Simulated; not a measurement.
Saddle point of C2H7AlClF, singlet (C₂H₆AlF ([CH3][Al]([CH3])[F]) + HCl → CH₃AlClF ([CH3][Al]([F])[Cl]) + CH₄; bonds formed: C2–H5; dative contacts that become bonds: Al1–Cl6; bonds broken: Al1–C2, H5–Cl6), PBE0-D4/def2-TZVP structure:

```
12
angstrom
Al -0.5568 -0.3342 0.2066
C 1.1093 0.3448 1.1272
C -0.4922 -0.7611 -1.6808
F -1.5313 -1.1843 1.2429
H -0.1623 1.4659 0.9180
Cl -1.3770 1.9862 0.4410
H 1.8701 0.6752 0.4165
H 1.4258 -0.6314 1.5240
H 1.1559 0.9996 2.0053
H -0.0329 0.0432 -2.2603
H 0.0878 -1.6712 -1.8622
H -1.4964 -0.9329 -2.0782
```

Energies are electronic, without zero-point energy. Barriers and step energies count from the start structure reached by relaxing down the imaginary mode; all methods use the PBE0-D4 structures, on which another method's saddle can fall below an end. Program: an electronic-structure code. Basis: def2-TZVPP, with def2-QZVPP for the basis limit. Cores are frozen in the correlated methods. B3LYP uses VWN-RPA correlation. Extrapolation: Hartree–Fock as exp(−7.88 √X), correlation as X^−2.97.

```json
{"method": "SPW92", "barrier (kcal/mol)": "1.83", "step energy (kcal/mol)": "-31.95"}
{"method": "PBE-D4", "barrier (kcal/mol)": "4.83", "step energy (kcal/mol)": "-34.42"}
{"method": "BLYP-D4", "barrier (kcal/mol)": "?", "step energy (kcal/mol)": "-35.68"}
{"method": "r2SCAN-D4", "barrier (kcal/mol)": "5.58", "step energy (kcal/mol)": "-36.77"}
{"method": "B97M-V", "barrier (kcal/mol)": "9.05", "step energy (kcal/mol)": "-37.39"}
{"method": "PBE0-D4", "barrier (kcal/mol)": "6.74", "step energy (kcal/mol)": "-35.72"}
{"method": "B3LYP-D4", "barrier (kcal/mol)": "8.85", "step energy (kcal/mol)": "-36.60"}
{"method": "r2SCAN0-D4", "barrier (kcal/mol)": "7.20", "step energy (kcal/mol)": "-37.31"}
{"method": "BHLYP-D4", "barrier (kcal/mol)": "11.41", "step energy (kcal/mol)": "-38.16"}
{"method": "CAM-B3LYP-D4", "barrier (kcal/mol)": "9.97", "step energy (kcal/mol)": "-36.29"}
{"method": "wB97X-V", "barrier (kcal/mol)": "10.00", "step energy (kcal/mol)": "-36.28"}
{"method": "wB97M-V", "barrier (kcal/mol)": "9.89", "step energy (kcal/mol)": "-35.83"}
{"method": "B2PLYP", "barrier (kcal/mol)": "?", "step energy (kcal/mol)": "-36.90"}
{"method": "PBE-QIDH", "barrier (kcal/mol)": "8.40", "step energy (kcal/mol)": "-36.76"}
{"method": "RPA on PBE", "barrier (kcal/mol)": "10.75", "step energy (kcal/mol)": "-34.75"}
{"method": "HF", "barrier (kcal/mol)": "?", "step energy (kcal/mol)": "-41.45"}
{"method": "MP2", "barrier (kcal/mol)": "8.85", "step energy (kcal/mol)": "-36.84"}
{"method": "CCSD", "barrier (kcal/mol)": "11.63", "step energy (kcal/mol)": "-36.66"}
{"method": "CCSD(T)", "barrier (kcal/mol)": "10.23", "step energy (kcal/mol)": "-36.08"}
```

(1) Fill in the withheld barriers. (An estimate is asked for; the value comes from the calculation.)

The T1 diagnostic stays at or below 0.011.

Results:

(1) The calculation gives: BLYP-D4 7.46; B2PLYP 9.65; HF 17.44 kcal/mol. Each is the energy of the saddle less that of the start structure, by the same method.

For comparison, the barrier by CCSD(T) at an estimated basis limit (MP2 extrapolated from triple and quadruple zeta, plus CCSD(T) − MP2 in triple zeta) is 9.86 kcal/mol.

Hydrogen chloride, the by-product of chloride precursors, can attack films and sites by steps of this kind.

Labels in which every atom is bracketed show which atoms are joined, not bond orders.

For scale, one of the runs: CCSD(T)/def2-TZVPP, 275 basis functions, launched by `dft run in.yaml --threads 8 --pin off --events-out ev --progress --plain --max-ram 19148MiB`. Hardware: 8 CPU threads of an Arm Neoverse V2, shared host. Wall time 100 s; peak host memory 7.4 GiB.
